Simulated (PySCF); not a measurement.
C2H10Ga2O2: core ionisation energies

Compound: (H2Ga-mu-OMe)2, C₂H₁₀Ga₂O₂.
Bonds: Ga1–O4, Ga1–O9, O4–C5, O4–Ga6, Ga6–O9, O9–C10. Hydrogens: H2, H3 on Ga1; H11, H12, H13 on C5; H7, H8 on Ga6; H14, H15, H16 on C10.

Computed with delta-SCF UKS SCAN, pcX-2 on the ionised atom, pcseg-1 elsewhere, spin-free X2C in PySCF 2.14.0. Vertical ΔSCF values, vacuum level as zero.

What binding energy does each computed site have?

```json
{"atom(s)": "O4/O9", "bonded to": "C and 2 Ga", "level": "O 1s", "binding energy (eV)": "537.94", "count": "2"}
{"atom(s)": "C5/C10", "bonded to": "O and 3 H", "level": "C 1s", "binding energy (eV)": "292.44", "count": "2"}
```

Express the binding energy of O 1s of O4/O9 in atomic units and per mole.

537.94 eV = 19.7689 Eh = 51903 kJ/mol.

One atom of each set of topologically equivalent atoms was ionised and stands for the set; in this conformer not all members are related by symmetry, and their own values weren't computed. No level of gallium is listed. Geometry: PBE0-D3(BJ)/def2-SVP, one conformer, isolated molecule.

Timing: the PySCF run behind this (16 atoms in its input) needed 75 s (wall time) on one thread of Intel Xeon at 2.5 GHz, with a peak memory of 0.63 GiB. The host was shared, so the time is rough.
